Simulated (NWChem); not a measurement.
System: C2H4O2Si; SMILES C1=CO[SiH2]O1

NWChem input:

```
start job
memory heap 200 mb stack 900 mb global 1100 mb
geometry units angstroms
  C     -1.189896    -0.766980    -0.197233
  C     -1.190007     0.125937     0.781686
  O     -0.013101     0.813916     0.899341
  Si     1.047444     0.282134    -0.257232
  O     -0.012898    -0.820919    -0.892956
  H     -1.967556    -1.435684    -0.509693
  H     -1.967782     0.375675     1.476129
  H      1.335708     1.335094    -1.217648
  H      2.185202    -0.386713     0.352987
end
basis spherical
  * library 6-31g*
end
dft
  xc b3lyp
  iterations 150
end
driver
  maxiter 120
end
task dft optimize
task dft freq
```

Parts of the log:

```
             Northwest Computational Chemistry Package (NWChem) 7.3.0
             --------------------------------------------------------

 C2V symmetry detected

                             Geometry "geometry" -> ""
                             -------------------------

 Output coordinates in angstroms (scale by  1.889725989 to convert to a.u.)

  No.       Tag          Charge          X              Y              Z
 ---- ---------------- ---------- -------------- -------------- --------------
    1 C                    6.0000     0.00000000    -0.66249211     1.26103842
    2 C                    6.0000     0.00000000     0.66249211     1.26103842
    3 O                    8.0000     0.00000000     1.21295240     0.00833800
    4 Si                  14.0000     0.00000000     0.00000000    -1.12035548
    5 O                    8.0000     0.00000000    -1.21295240     0.00833800
    6 H                    1.0000     0.00000000    -1.34392248     2.08880976
    7 H                    1.0000     0.00000000     1.34392248     2.08880976
    8 H                    1.0000    -1.24027756     0.00000000    -1.87925592
    9 H                    1.0000     1.24027756     0.00000000    -1.87925592

 Effective nuclear repulsion energy (a.u.)     236.6168758674

      Symmetry information
      --------------------

 Group name             C2v
 Group number             16
 Group order               4
 No. of unique centers     5

                                Z-matrix (autoz)
                                --------

 Units are Angstrom for bonds and degrees for angles

      Type          Name      I     J     K     L     M      Value
      ----------- --------  ----- ----- ----- ----- ----- ----------
    1 Stretch                  1     2                       1.32498
    2 Stretch                  1     5                       1.36831
    3 Stretch                  1     6                       1.07217
    4 Stretch                  2     3                       1.36831
    5 Stretch                  2     7                       1.07217
    6 Stretch                  3     4                       1.65687
    7 Stretch                  4     5                       1.65687
    8 Stretch                  4     8                       1.45404
    9 Stretch                  4     9                       1.45404
   10 Bend                     1     2     3               113.72160
   11 Bend                     1     2     7               129.46158
   12 Bend                     1     5     4               109.21763
   13 Bend                     2     1     5               113.72160
   14 Bend                     2     1     6               129.46158
   15 Bend                     2     3     4               109.21763
   16 Bend                     3     2     7               116.81682
   17 Bend                     3     4     5                94.12154
   18 Bend                     3     4     8               110.82706
   19 Bend                     3     4     9               110.82706
   20 Bend                     5     1     6               116.81682
   21 Bend                     5     4     8               110.82706
   22 Bend                     5     4     9               110.82706
   23 Bend                     8     4     9               117.07678
   24 Torsion                  1     2     3     4          -0.00000
   25 Torsion                  1     5     4     3           0.00000
   26 Torsion                  1     5     4     8        -114.12965
   27 Torsion                  1     5     4     9         114.12965
   28 Torsion                  2     1     5     4           0.00000
   29 Torsion                  2     3     4     5           0.00000
   30 Torsion                  2     3     4     8         114.12965
   31 Torsion                  2     3     4     9        -114.12965
   32 Torsion                  3     2     1     5           0.00000
   33 Torsion                  3     2     1     6         180.00000
   34 Torsion                  4     3     2     7         180.00000
   35 Torsion                  4     5     1     6         180.00000
   36 Torsion                  5     1     2     7         180.00000
   37 Torsion                  6     1     2     7           0.00000

                           NWChem Geometry Optimization
                           ----------------------------

 maximum gradient threshold         (gmax) =   0.000450
 rms gradient threshold             (grms) =   0.000300
 maximum cartesian step threshold   (xmax) =   0.001800
 rms cartesian step threshold       (xrms) =   0.001200
 fixed trust radius                (trust) =   0.300000
 source of zmatrix                         =   autoz

          -------------------
          Energy Minimization
          -------------------

 Using diagonal initial Hessian
 Scaling for Hessian diagonals: bonds = 1.00  angles = 0.25  torsions = 0.10

          --------
          Step   0

                                 NWChem DFT Module
                                 -----------------

 Summary of "ao basis" -> "ao basis" (spherical)
 ------------------------------------------------------------------------------
       Tag                 Description            Shells   Functions and Types
 ---------------- ------------------------------  ------  ---------------------
 C                           6-31g*                  6       14   3s2p1d
 O                           6-31g*                  6       14   3s2p1d
 Si                          6-31g*                  8       18   4s3p1d
 H                           6-31g*                  2        2   2s

      Symmetry analysis of basis
      --------------------------

        a1         33
        a2          9
        b1         14
        b2         26

[...]

      ----------------------
      Optimization converged
      ----------------------

  Step       Energy      Delta E   Gmax     Grms     Xrms     Xmax
  ---- ---------------- -------- -------- -------- -------- --------
@    5    -518.57975590 -6.3D-07  0.00001  0.00001  0.00045  0.00135
                                     ok       ok       ok       ok

                                Z-matrix (autoz)
                                --------

 Units are Angstrom for bonds and degrees for angles

[...]

 Rotational Constants
 --------------------
 A=   0.246831 cm-1  (  0.355126 K)
 B=   0.180880 cm-1  (  0.260240 K)
 C=   0.108381 cm-1  (  0.155933 K)

 Temperature                      =   298.15K
 frequency scaling parameter      =   1.0000

 Zero-Point correction to Energy  =   36.990 kcal/mol  (  0.058947 au)
 Thermal correction to Energy     =   39.975 kcal/mol  (  0.063705 au)
 Thermal correction to Enthalpy   =   40.568 kcal/mol  (  0.064648 au)

 Total Entropy                    =   69.462 cal/mol-K
   - Translational                =   39.319 cal/mol-K (mol. weight =  87.9980)
   - Rotational                   =   23.926 cal/mol-K (symmetry #  =        2)
   - Vibrational                  =    6.216 cal/mol-K

 Cv (constant volume heat capacity) =   17.323 cal/mol-K
   - Translational                  =    2.979 cal/mol-K
   - Rotational                     =    2.979 cal/mol-K
   - Vibrational                    =   11.365 cal/mol-K

[normal modes left out]

 ----------------------------------------------------------------------------
 Normal Eigenvalue ||           Projected Infra Red Intensities
  Mode   [cm**-1]  || [atomic units] [(debye/angs)**2] [(KM/mol)] [arbitrary]
 ------ ---------- || -------------- ----------------- ---------- -----------
    1       -0.000 ||    0.000006           0.000         0.006       0.001
    2       -0.000 ||    0.000008           0.000         0.007       0.001
    3       -0.000 ||    0.000011           0.000         0.011       0.002
    4        0.000 ||    0.000012           0.000         0.012       0.002
    5        0.000 ||    0.000009           0.000         0.009       0.002
    6        0.000 ||    0.000006           0.000         0.006       0.001
    7      148.076 ||    0.009788           0.226         9.542       1.916
    8      505.365 ||    0.010130           0.234         9.875       1.982
    9      530.861 ||    0.000000           0.000         0.000       0.000
   10      597.678 ||    0.000000           0.000         0.000       0.000
   11      695.221 ||    0.148864           3.434       145.120      29.135
   12      742.556 ||    0.018476           0.426        18.011       3.616
   13      752.311 ||    0.002730           0.063         2.661       0.534
   14      796.959 ||    0.000001           0.000         0.001       0.000
   15      809.254 ||    0.065145           1.503        63.507      12.750
   16      819.590 ||    0.000000           0.000         0.000       0.000
   17      903.397 ||    0.080549           1.858        78.523      15.764
   18     1040.698 ||    0.249024           5.745       242.761      48.737
   19     1077.388 ||    0.090384           2.085        88.110      17.689
   20     1088.732 ||    0.131971           3.045       128.652      25.829
   21     1227.423 ||    0.117128           2.702       114.182      22.924
   22     1356.638 ||    0.013610           0.314        13.268       2.664
   23     1687.301 ||    0.060115           1.387        58.603      11.765
   24     2270.014 ||    0.222713           5.138       217.112      43.588
   25     2273.527 ||    0.149880           3.458       146.111      29.334
   26     3270.387 ||    0.000423           0.010         0.412       0.083
   27     3293.586 ||    0.008588           0.198         8.372       1.681
 ----------------------------------------------------------------------------
```

Level: B3LYP/6-31G* (spherical d).
